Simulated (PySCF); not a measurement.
NICS in one family of compounds.

Definitions: NICS(0) = −σiso at the ring centroid; NICS(1) = −σiso and NICS(1)zz = −σzz at ±1 Å along the ring normal z. Level: GIAO PBE0/pcSseg-1 (PySCF, non-relativistic, gas phase) on the GFN2-xTB geometries, one conformer each. Atom numbers follow the mapped SMILES.

Task: Order these rings by mean NICS(1)zz, lowest (most negative) first (ppm).
A. ring C3–N4–N5–C6–N7 in `[CH2:1]=[CH:2][c:3]1[n:4][n:5][cH:6][n:7]1[CH3:8]`
B. ring N2–C3–N4–N5–C6 in `[CH3:1][n:2]1[cH:3][n:4][n:5][c:6]1[SiH3:7]`
C. ring C3–N4–N5–C6–N7 in `[CH3:1][CH2:2][c:3]1[n:4][n:5][cH:6][n:7]1[CH3:8]`

Result: B (-31.8), C (-29.6), A (-28.5).

```json
{"SMILES": "Cn1cnnc1[SiH3]", "ring": "5-membered ring with 3 N; formal bonds all aromatic", "NICS(0)": "-11.7", "NICS(1)": "-11.9", "NICS(1)zz": "-31.8", "HOMA": "0.91", "rms pucker (Å)": "0.00", "ring atoms with four or more neighbours": "0"}
{"SMILES": "CCc1nncn1C", "ring": "5-membered ring with 3 N; formal bonds all aromatic", "NICS(0)": "-11.3", "NICS(1)": "-11.3", "NICS(1)zz": "-29.6", "HOMA": "0.89", "rms pucker (Å)": "0.00", "ring atoms with four or more neighbours": "0"}
{"SMILES": "C=Cc1nncn1C", "ring": "5-membered ring with 3 N; formal bonds all aromatic", "NICS(0)": "-10.5", "NICS(1)": "-11.0", "NICS(1)zz": "-28.5", "HOMA": "0.91", "rms pucker (Å)": "0.00", "ring atoms with four or more neighbours": "0"}
```

NICS(0) gives the same order. The isotropic NICS(1) gives the same order. HOMA uses Krygowski's 1993 parameters. NICS(1) and NICS(1)zz are means over the two faces.

Time and hardware: 3 timed runs behind this (PBE0/pcSseg-1 NMR shielding; inputs of 14 to 17 atoms) needed 15 to 30 s of wall time each, on one thread of Arm Neoverse V1 or Arm Neoverse V2. The hosts were shared with other jobs.
